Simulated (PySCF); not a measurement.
# Field gradients at the hydrogen positions

Species: C5H9Cl2FSi.
Cartesian coordinates in Å at the GFN2-xTB level; atoms count from 1:
```xyz
18
C5H9Cl2FSi angstrom
F     -2.615    1.434    0.685
C     -2.691    0.209    0.070
C     -1.361   -0.516    0.242
Cl    -1.578   -2.202   -0.290
C     -0.217    0.155   -0.516
Cl    -0.550    0.079   -2.282
C      1.118   -0.455   -0.220
C      1.812    0.024    1.068
Si     2.732    0.491   -0.508
H     -2.913    0.386   -0.986
H     -3.507   -0.343    0.546
H     -1.098   -0.549    1.304
H     -0.224    1.219   -0.259
H      1.110   -1.531   -0.358
H      2.176   -0.756    1.721
H      1.283    0.786    1.625
H      2.620    1.862   -0.964
H      3.893   -0.287   -0.889
```

Level: PBE0/pcSseg-1 (PySCF, non-relativistic); Q(2H) = 0.00286 b; rigid geometry, the same for H and D, with no vibrational averaging.

Question: Rank these positions by the coupling χzz of a deuteron there, largest first.
A. H16 (methylene hydrogen)
B. H17 (Si–H hydrogen)
C. H14 (methine hydrogen)
D. H10 (methylene hydrogen)

Answer: A (223 kHz), C (214 kHz), D (190 kHz), B (117 kHz).

Q: Give the electric field gradient Vzz (the principal value of largest size), its asymmetry and the 2H coupling at each hydrogen.

A: 
```json
{"atom": "H10", "bonded to": "C2", "bond length (Å)": "1.094", "Vzz (au)": "0.2824", "η": "0.06", "χzz (kHz)": "190"}
{"atom": "H11", "bonded to": "C2", "bond length (Å)": "1.094", "Vzz (au)": "0.2874", "η": "0.07", "χzz (kHz)": "193"}
{"atom": "H12", "bonded to": "C3", "bond length (Å)": "1.095", "Vzz (au)": "0.2876", "η": "0.03", "χzz (kHz)": "193"}
{"atom": "H13", "bonded to": "C5", "bond length (Å)": "1.094", "Vzz (au)": "0.2864", "η": "0.02", "χzz (kHz)": "192"}
{"atom": "H14", "bonded to": "C7", "bond length (Å)": "1.085", "Vzz (au)": "0.3182", "η": "0.10", "χzz (kHz)": "214"}
{"atom": "H15", "bonded to": "C8", "bond length (Å)": "1.081", "Vzz (au)": "0.3348", "η": "0.07", "χzz (kHz)": "225"}
{"atom": "H16", "bonded to": "C8", "bond length (Å)": "1.082", "Vzz (au)": "0.3322", "η": "0.07", "χzz (kHz)": "223"}
{"atom": "H17", "bonded to": "Si9", "bond length (Å)": "1.450", "Vzz (au)": "0.1736", "η": "0.08", "χzz (kHz)": "117"}
{"atom": "H18", "bonded to": "Si9", "bond length (Å)": "1.449", "Vzz (au)": "0.1741", "η": "0.07", "χzz (kHz)": "117"}
```

Q: Average by the element that carries the hydrogen.

A: on C: 204 kHz over 7 positions, mean bond length 1.089 Å; on Si: 117 kHz over 2 positions, mean bond length 1.449 Å.

Q: How does χzz go with the bond length over the 7 C–H bonds?

A: A straight-line fit has a slope of -24.5 kHz for each 0.01 Å, with a correlation coefficient of -0.99, over lengths from 1.081 to 1.095 Å. The longer bonds have the smaller couplings here.

The structure is a single GFN2-xTB conformer in the gas phase; no vibrational or solvent corrections. GFN2-xTB bond lengths can be off by several hundredths of an ångström, more for odd bonds, and the gradients follow them. The basis is small and wasn't made for field gradients, so the couplings can be 20 % off.

Timing: the PBE0/pcSseg-1 NMR shielding run behind this (18 atoms in its input) took 79 s of wall time on one thread of Arm Neoverse N1, with a peak memory of 1.1 GiB. The host was shared with other jobs, which can slow a run.
